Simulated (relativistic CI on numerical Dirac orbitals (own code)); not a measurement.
**Inner-shell lines of Os⁵²⁺**

These numbers are calculated, not measured: Dirac-Coulomb-Breit CI, KLI orbitals optimised for each configuration, model QED, valence Slater integrals scaled by 0.85 (own radial code, finite nucleus).

Configurations in the expansion (outside the closed core 1s2 2s2 3s2 3p6): 2p6.3d6, 2p5.3d7, 2p5.3d6.4s. Levels of other configurations are missing.

The table holds the strongest lines. The upper levels have an inner-shell vacancy. Auger decay, open to those above the ionisation limit, is not computed, and radiative decays to configurations outside the model are missing too. Absolute energies can be off by a few tenths of a per cent, and at this charge the scaling can make term splittings too narrow, so close lines can change order. LS names give the leading component, which can be well under half, for lower levels too. Brackets number the levels in order of energy.

| λ (Å) | Upper | Lower | A (s⁻¹) | gA (s⁻¹) |
| --- | --- | --- | --- | --- |
| 1.35808 | 2p5.3d7 3H°_6 [84] | 2p6.3d6 1I_6 [21] | 6.01e+14 | 7.81e+15 |
| 1.35797 | 2p5.3d7 1D°_2 [100] | 2p6.3d6 1D_2 [28] | 1.38e+15 | 6.88e+15 |
| 1.35785 | 2p5.3d7 1G°_4 [90] | 2p6.3d6 1G_4 [24] | 9.42e+14 | 8.48e+15 |
| 1.35783 | 2p5.3d7 3H°_5 [55] | 2p6.3d6 3G_5 [8] | 9.75e+14 | 1.07e+16 |
| 1.35706 | 2p5.3d7 3H°_6 [60] | 2p6.3d6 3H_6 [7] | 1.46e+15 | 1.90e+16 |
| 1.35661 | 2p5.3d7 3F°_4 [58] | 2p6.3d6 5D_4 [5] | 8.16e+14 | 7.34e+15 |
| 1.35652 | 2p5.3d7 5D°_3 [57] | 2p6.3d6 5D_3 [4] | 1.53e+15 | 1.07e+16 |
| 1.35623 | 2p5.3d7 3F°_4 [42] | 2p6.3d6 3F_4 [1] | 2.22e+15 | 2.00e+16 |
| 1.35623 | 2p5.3d7 1F°_3 [73] | 2p6.3d6 1G_4 [12] | 1.28e+15 | 8.95e+15 |
| 1.35616 | 2p5.3d7 1G°_4 [74] | 2p6.3d6 1G_4 [12] | 1.18e+15 | 1.06e+16 |
| 1.35613 | 2p5.3d7 3D°_2 [106] | 2p6.3d6 3F_3 [33] | 1.47e+15 | 7.34e+15 |
| 1.356 | 2p5.3d7 3F°_3 [104] | 2p6.3d6 1G_4 [31] | 1.70e+15 | 1.19e+16 |
| 1.35582 | 2p5.3d7 3F°_3 [69] | 2p6.3d6 3D_3 [10] | 9.99e+14 | 6.99e+15 |
| 1.35562 | 2p5.3d7 3D°_2 [78] | 2p6.3d6 3F_3 [15] | 1.65e+15 | 8.26e+15 |
| 1.35513 | 2p5.3d7 1H°_5 [94] | 2p6.3d6 1I_6 [21] | 2.24e+15 | 2.47e+16 |
| 1.35507 | 2p5.3d7 3D°_3 [101] | 2p6.3d6 3F_4 [27] | 2.04e+15 | 1.43e+16 |
| 1.35502 | 2p5.3d7 3D°_2 [92] | 2p6.3d6 5D_3 [19] | 1.57e+15 | 7.85e+15 |
| 1.35501 | 2p5.3d7 3G°_4 [93] | 2p6.3d6 3H_5 [20] | 1.92e+15 | 1.73e+16 |
| 1.35493 | 2p5.3d7 3G°_3 [98] | 2p6.3d6 1G_4 [24] | 1.09e+15 | 7.65e+15 |
| 1.35482 | 2p5.3d7 3D°_3 [44] | 2p6.3d6 3F_4 [1] | 2.41e+15 | 1.69e+16 |
| 1.35445 | 2p5.3d7 3F°_4 [71] | 2p6.3d6 3G_5 [8] | 2.20e+15 | 1.98e+16 |
| 1.35443 | 2p5.3d7 3G°_5 [70] | 2p6.3d6 3H_6 [7] | 2.14e+15 | 2.36e+16 |
| 1.35419 | 2p5.3d7 3G°_3 [66] | 2p6.3d6 5D_4 [5] | 2.25e+15 | 1.58e+16 |
| 1.35418 | 2p5.3d7 3G°_3 [95] | 2p6.3d6 3H_4 [18] | 1.42e+15 | 9.96e+15 |
| 1.17277 | 2p5.3d7 3G°_5 [125] | 2p6.3d6 3F_4 [27] | 7.30e+14 | 8.03e+15 |
| 1.17193 | 2p5.3d7 3F°_3 [112] | 2p6.3d6 1G_4 [12] | 1.38e+15 | 9.63e+15 |
| 1.17166 | 2p5.3d7 3G°_5 [108] | 2p6.3d6 3G_5 [8] | 6.87e+14 | 7.55e+15 |
| 1.17161 | 2p5.3d7 3G°_5 [108] | 2p6.3d6 3H_6 [7] | 1.40e+15 | 1.54e+16 |
| 1.1716 | 2p5.3d7 3I°_6 [120] | 2p6.3d6 1I_6 [21] | 8.91e+14 | 1.16e+16 |
| 1.17126 | 2p5.3d7 3F°_4 [107] | 2p6.3d6 5D_4 [5] | 7.66e+14 | 6.89e+15 |
| 1.17078 | 2p5.3d7 3H°_4 [121] | 2p6.3d6 3H_4 [18] | 9.59e+14 | 8.63e+15 |
| 1.1704 | 2p5.3d7 1G°_4 [138] | 2p6.3d6 1G_4 [31] | 1.76e+15 | 1.58e+16 |
| 1.17038 | 2p5.3d7 3F°_3 [139] | 2p6.3d6 1G_4 [31] | 1.10e+15 | 7.67e+15 |
| 1.17004 | 2p5.3d7 3G°_5 [125] | 2p6.3d6 1I_6 [21] | 1.29e+15 | 1.42e+16 |
| 1.16999 | 2p5.3d7 3F°_4 [123] | 2p6.3d6 3H_5 [20] | 7.67e+14 | 6.90e+15 |

Time and hardware: the run behind this needed 2.4 s of wall time on one thread (processor not recorded).
